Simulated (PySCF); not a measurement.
C5H13AlSi.
Atom-mapped SMILES: `[SiH3:1][CH2:2][C@@H:3]1[CH2:4][CH2:5][CH2:6][AlH:7]1` (hydrogens: H8, H9, H10 on Si1; H11, H12 on C2; H13 on C3; H14, H15 on C4; H16, H17 on C5; H18, H19 on C6; H20 on Al7)

Cartesian coordinates in Å at the PBE0-D3(BJ)/def2-SVP level; atoms count from 1:
```xyz
20
C5H13AlSi angstrom
Si     2.2516    0.8286    0.0720
C      1.7083   -0.9333    0.4483
C      0.1726   -0.9572    0.4760
C     -0.4703   -0.8012   -0.9168
C     -1.9164   -0.2936   -0.8195
C     -1.9797    1.0223   -0.0187
Al    -0.6191    0.6478    1.3618
H      2.3286    1.1998   -1.3717
H      1.1243    1.6928    0.6484
H      3.5034    1.2773    0.7526
H      2.1217   -1.1926    1.4380
H      2.1490   -1.6521   -0.2693
H     -0.1781   -1.9083    0.9182
H     -0.4186   -1.7392   -1.4998
H      0.1056   -0.0601   -1.5078
H     -2.5231   -1.0652   -0.3098
H     -2.3501   -0.1902   -1.8296
H     -1.6830    1.8742   -0.6580
H     -2.9962    1.2508    0.3399
H     -0.4062    1.1992    2.8434
```

Computed with TDDFT B3LYP/def2-SVPD, vertical, gas phase, core orbitals frozen in the response in PySCF.

Ground-to-excited transition dipoles (e·a0, same axes as the geometry; the sign carries no meaning), for the states with f of 0.002 or more among the lowest 5:

```csv
state,E (eV),μx,μy,μz
S1,4.508,0.078,-0.070,-0.098
S2,5.335,0.134,-0.018,0.112
S3,5.727,0.170,0.013,0.224
S4,5.823,-0.114,0.077,-0.166
S5,6.029,0.169,-0.030,-0.109
```

(1) Work out the oscillator strengths.

(2) Which bond between heavy atoms lies closest to the direction of the S3 transition dipole?

(3) How is the summed strength of these states shared among x, y and z?

(4) What peak molar absorption coefficient would the strongest computed level give as a lone Gaussian band 0.5 eV wide at half height?

Results:

(1) f = (2/3) ΔE |μ|² with ΔE in hartree (27.2114 eV).

```json
{"state": "S1", "|μ|² (au)": "0.021", "|μ| (D)": "0.36", "f": "0.002"}
{"state": "S2", "|μ|² (au)": "0.031", "|μ| (D)": "0.45", "f": "0.004"}
{"state": "S3", "|μ|² (au)": "0.079", "|μ| (D)": "0.71", "f": "0.011"}
{"state": "S4", "|μ|² (au)": "0.046", "|μ| (D)": "0.55", "f": "0.007"}
{"state": "S5", "|μ|² (au)": "0.041", "|μ| (D)": "0.52", "f": "0.006"}
```

(2) C3–C4 and C6–Al7, at 15° from it; next C2–C3 at 54°.

(3) (2/3) Σ ΔE μα² gives 0.013 for x, 0.002 for y and 0.015 for z, 0.030 in all.

(4) ε(max) = 2.175×10⁸ f / FWHM, with the width in cm⁻¹. S3: 2.175×10⁸ × 0.0111 / 4033 ≈ 600 L mol⁻¹ cm⁻¹.

One conformer stands for the species.

Timing: the TDDFT B3LYP/def2-SVPD run behind this (20 atoms in its input) took 50 s (wall time) on one thread of Intel Xeon Platinum 8488C, with a peak memory of 1.1 GiB. The host was shared, so the time is rough.
